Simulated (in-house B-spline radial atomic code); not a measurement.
Configurations of Es⁺, with energies counted from [Rn] 5f11 7s1. Level of theory: Dirac-Hartree-Fock, average of configuration, Fermi nucleus of rms radius 5.85048 fm; calculated with a radial B-spline atomic code at the basis-set limit. Energies include first-order Breit, QED and recoil terms.

Occupations are held fixed; configurations that lie above the ionisation limit could autoionise.

```
                       configuration  E - E(ref) (eV)  highest orbital  its <r> (bohr)
                           [Rn] 5f12           3.0902            5f7/2           1.225
                       [Rn] 5f11 7d1           7.2318            7d5/2           8.531
                       [Rn] 5f11 9g1           10.711            9g7/2           55.74
                   [Rn] 5f10 5g1 7s1           12.288            5g7/2           13.72
 [Xe] 4f14 5d10 5f11 5g1 6s2 6p5 7s1           35.239            5g7/2           13.72
 [Xe] 4f14 5d10 5f11 6s2 6p5 7s1 7g1           36.306            7g7/2           31.69
[Xe] 4f14 5d10 5f11 6s2 6p5 7s1 11d1           36.468           11d5/2           41.78
 [Xe] 4f14 5d10 5f11 6s2 6p5 7s1 9g1           36.745            9g7/2           55.67
```

Question: Order these further configurations by energy, lowest first.
A. [Rn] 5f10 6d1 7s1
B. [Rn] 5f10 7s1 11p1
C. [Rn] 5f11 8d1
D. [Rn] 5f10 7s1 9p1
E. [Rn] 5f10 7s1 7p1

Answer: A (3.8672 eV), E (5.861 eV), C (8.8541 eV), D (11.935 eV), B (13.237 eV).

Question: How far above the reference does [Xe] 4f14 5d10 5f11 6s2 6p5 7s1 9d1 lie?

Answer: 35.658 eV; its least bound orbital is 9d5/2 with <r> = 21.97 bohr.

Question: How far above the reference does [Rn] 5f10 7s2 lie?

Answer: 2.0566 eV; its least bound orbital is 7s1/2 with <r> = 3.502 bohr.

Question: How far above the reference does [Rn] 5f10 7s1 9d1 lie?

Answer: 12.696 eV; its least bound orbital is 9d5/2 with <r> = 21.84 bohr.

Run times: 17 timed runs behind this took 2.9 to 15 s of wall time each (median 6 s), on one thread (processor not recorded).
